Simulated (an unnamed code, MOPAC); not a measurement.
Gas-phase reaction in SMILES: [SeH2] (H2Se) -> [SeH-] + H+

Wanted: gas-phase deprotonation energy (enthalpy at 298 K), in kcal/mol. Set-up: non-relativistic; dispersion terms only where a functional's name holds one; six Cartesian d functions in 6-31G* and its kin unless marked 5d; spin-orbit terms left out; LANL2DZ with its own core potentials from Na on. Ab initio and DFT rows: single points at B3LYP-D3(BJ) geometries (unnamed code), with unscaled harmonic terms from B3LYP/6-31G* (LANL2DZ past Ar) at its own minima. Semi-empirical rows: MOPAC heats of formation at their own minima for 298 K, the proton's as measured. Anions need diffuse functions, which STO-3G, LANL2DZ, def2-SVP, cc-pVDZ and Pople sets without + lack.

```json
[
 {"species": "[SeH2] (H2Se)", "coefficient": "-1", "E at B3LYP/6-31G* with LANL2DZ past Ar (unnamed code), Eh": "-10.40573", "E at B3LYP/def2-TZVPD (unnamed code), Eh": "-2402.79018", "H(298 K) - E, kcal/mol": "10.47", "heat of formation at PM6 (MOPAC), kcal/mol": "-2.81"},
 {"species": "[SeH-]", "coefficient": "+1", "E at B3LYP/6-31G* with LANL2DZ past Ar (unnamed code), Eh": "-9.84845", "E at B3LYP/def2-TZVPD (unnamed code), Eh": "-2402.24060", "H(298 K) - E, kcal/mol": "5.09", "heat of formation at PM6 (MOPAC), kcal/mol": "-27.41"},
 {"species": "H+", "coefficient": "+1", "E at B3LYP/6-31G* with LANL2DZ past Ar (unnamed code), Eh": "0.00000", "E at B3LYP/def2-TZVPD (unnamed code), Eh": "0.00000", "H(298 K) - E, kcal/mol": "1.48", "heat of formation at PM6 (MOPAC), kcal/mol": "365.69"}
]
```

 1 Eh = 627.5095 kcal/mol.

### Question
Compute it at each level from the table.

### Answer

- B3LYP/6-31G* with LANL2DZ past Ar: the sum of coefficient times E is 0.55728 Eh, or 349.70 kcal/mol; the thermal terms add -3.90. Result: 345.8 kcal/mol.
- B3LYP/def2-TZVPD: the sum of coefficient times E is 0.54958 Eh, or 344.87 kcal/mol; the thermal terms add -3.90. Result: 341.0 kcal/mol.
- PM6: the sum of coefficient times heat of formation is 341.09 kcal/mol; it needs no thermal term.
